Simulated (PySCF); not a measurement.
## Static response to an electric field

Species: C8H5F3.
Geometry (PBE0-D3(BJ)/def2-SVP, Å), atoms numbered from 1 in this order:
```
atom  x, y, z in Å
C1    -3.677    0.258    1.579
C2    -2.793    0.674    0.675
C3    -2.182   -0.213   -0.379
C4    -0.728   -0.224   -0.335
C5     0.489   -0.211   -0.281
C6     1.856   -0.202   -0.230
C7     3.071   -0.190   -0.188
C8     4.533   -0.173   -0.133
F9     4.992   -1.056    0.754
F10    5.065   -0.476   -1.318
F11    4.987    1.030    0.220
H12   -4.012   -0.783    1.619
H13   -4.101    0.946    2.314
H14   -2.468    1.720    0.664
H15   -2.492    0.132   -1.383
H16   -2.558   -1.244   -0.275
```

Level: CAM-B3LYP/def2-SVPD (PySCF), static field, nuclei fixed, core orbitals frozen in the response. The polarisability tensor in these axes (au):

```
x   179.75   0.22 -12.11
y     0.22  70.15   0.48
z   -12.11   0.48  76.19
```

Diagonalise the tensor; give its mean and Δα, where Δα² is half the sum of the squared differences of the eigenvalues.

Principal values 70.10, 74.84 and 181.15 au; mean 108.70 au = 16.11 Å³ = 17.92 × 10⁻⁴⁰ C²·m²/J; Δα = 108.76 au (100 % of the mean).

What is the dipole moment, and where does it point?

(-4.40, 0.04, -0.12) D, 4.40 D in size, pointing from the negative to the positive side. Measured along this direction, the outermost atoms are F10, F9 and F11 at the negative end and H13 and H12 at the positive end.

Give the principal axes and the span of the nuclei along them.

Largest value along (0.99, 0.00, -0.11), where the nuclei span 9.52 Å; middle along (0.11, 0.11, 0.99), 3.56 Å; least along (-0.01, 0.99, -0.10), 2.87 Å. The response follows the extents in order.

What would n − 1 = 2πNα be for an ideal gas of these molecules at 298.15 K and 1 atm, electronic part alone?

N = p/kT = 2.4615 × 10¹⁹ cm⁻³, so n − 1 = 2π × N × 16.11 × 10⁻²⁴ cm³ = 2491 × 10⁻⁶ at long wavelengths.

What are the principal values of the traceless quadrupole moment, Θ = ½Σq(3rr − r²1), about the centre of nuclear charge?

-3.68, -2.27, 5.95 D·Å. The values depend on the origin, since the dipole doesn't vanish. The electronic extent ⟨r²⟩ about the same centre is 3657 bohr², a root-mean-square distance of 3.58 Å for the 80 electrons.

What molar refraction does this α imply?

Lorentz–Lorenz: R = (4π/3)N_A α = 2.5225 cm³/(mol·Å³) × 16.11 Å³ = 40.6 cm³/mol, in the limit of long wavelengths.

Find the Langevin capture rate constant for NH4+ (18.034 u) meeting this molecule (158.034 u), k = 2.342 × 10⁻⁹ cm³/s × √(α in Å³ / reduced mass in u).

The reduced mass is 16.19 u, so k = 2.34 × 10⁻⁹ cm³/s. The formula leaves out the permanent dipole, which adds to the capture rate.

One conformer (not necessarily the lowest) at the PBE0-D3(BJ)/def2-SVP geometry, without solvent, vibrations or thermal averaging.

These values come from a run that also computed excited states. The run took 78 s (with the writing of density and orbital grids) on an Intel Xeon 6975P-C with one thread, shared host, and the process peaked at 1.4 GiB of memory.
